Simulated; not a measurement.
Problem. Spin polarisation of the 4p3 shell in Kr3+. Start: [Ar] 3d10 4s2 4p(up 1.5, down 1.5); electrons of 4p are moved from spin down to spin up, other shells keep equal spins. All-electron calculation, scalar-relativistic Kohn-Sham, PBE, spin-polarised, spherical densities, point nucleus. Program: a radial shooting solver on a logarithmic mesh with Libxc functionals. Estimate the energy gained and the exchange splitting at a moment of 3 Bohr magnetons.

Solution. At moment 3 the spin-polarisation energy is -2.695 eV and the 4p exchange splitting 3.642 eV, that is 1.214 eV per Bohr magneton; E = -I m^2/4 would give I = 1.198 eV.

Of two timed runs behind this, the shorter needed 0.18 s of wall time and the longer 0.19 s, on one thread (processor not recorded).
